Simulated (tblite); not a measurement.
Compound: C7H12N2Si.
Numbering: `[CH3:1][NH:2][Si@@H:3]([CH3:4])[c:5]1[cH:6][cH:7][cH:8][cH:9][n:10]1` (hydrogens: H11, H12, H13 on C1; H14 on N2; H15 on Si3; H16, H17, H18 on C4; H19 on C6; H20 on C7; H21 on C8; H22 on C9)

Computed geometry: GFN2-xTB, gas phase.

What internal coordinates does the optimisation give?

```
                  bond  length (Å)     order
                 C1–N2       1.440    single
                N2–Si3       1.710    single
                Si3–C4       1.910    single
                Si3–C5       1.891    single
                 C5–C6       1.391  aromatic
                 C6–C7       1.384  aromatic
                 C7–C8       1.386  aromatic
                 C8–C9       1.386  aromatic
                C9–N10       1.320  aromatic
                C5–N10       1.331  aromatic
C1–H11, C1–H12, C1–H13       1.092    single
                N2–H14       1.009    single
               Si3–H15       1.476    single
C4–H16, C4–H17, C4–H18       1.087    single
                C6–H19       1.080    single
                C7–H20       1.082    single
                C8–H21       1.079    single
                C9–H22       1.084    single
```

Bonds in one row agree within 0.01 Å and their mean is given. Orders are formal, as drawn. A selection of angles:
```
     angle  degrees
 N2–C1–H11    110.5
 N2–C1–H12    108.9
H11–C1–H12    108.5
 C1–N2–Si3    125.7
 C1–N2–H14    113.6
Si3–N2–H14    117.5
 N2–Si3–C4    115.7
 N2–Si3–C5    104.1
N2–Si3–H15    109.4
 C4–Si3–C5    109.6
C4–Si3–H15    107.9
C5–Si3–H15    110.2
Si3–C4–H16    112.1
H16–C4–H17    107.5
 Si3–C5–C6    122.1
Si3–C5–N10    116.6
 C6–C5–N10    121.2
  C5–C6–C7    119.7
 C5–C6–H19    119.4
 C7–C6–H19    120.9
  C6–C7–C8    118.5
 C6–C7–H20    120.8
 C8–C7–H20    120.6
  C7–C8–C9    117.8
 C7–C8–H21    121.3
 C9–C8–H21    120.9
 C8–C9–N10    123.6
 C8–C9–H22    120.8
N10–C9–H22    115.6
 C5–N10–C9    119.1
```

Torsions: C1–N2–Si3–C4 51° (synclinal); N2–Si3–C5–C6 169° (antiperiplanar).

The C–N distances run from 1.320 Å (C9–N10, aromatic) to 1.440 Å (C1–N2, drawn single), a spread of 0.120 Å. N10 (pyridine-type nitrogen) is bent (angle 119.1°). Si3 (SiH silicon) is distorted tetrahedral (angles from 104.1° to 115.7°). N2 (silicon-bound nitrogen) is almost planar (angles 125.7°, 117.5° and 113.6°, sum 356.8°, 0.14 Å off the plane of its three neighbours). Of the pairs four or more bonds apart, N10···H14 is among the closest relative to their van der Waals radii: 2.46 Å, 89 % of the sum of Bondi's values. The 6-membered ring C5–C6–C7–C8–C9–N10 has internal angles of 117.8° to 123.6° (sum 720°, against 720° for a flat polygon); it is planar, 0.00 Å rms from its mean plane, widest ring torsion 0°.

Point group: C1 (no symmetry element, even within 0.4 Å). Its GFN2-xTB frequencies are all real (lowest 23 cm⁻¹). The numbers are those of one conformer. 3 starts were optimised and ended at 0.00, 0.07 and 0.76 kcal/mol (GFN2-xTB); the lowest of these is shown.

Hardware: one thread, Arm Neoverse V1 (aarch64), shared host with 32 logical CPUs at a one-minute load of 25. Cost: 2.4 s wall. That covers the optimisation of the geometry.
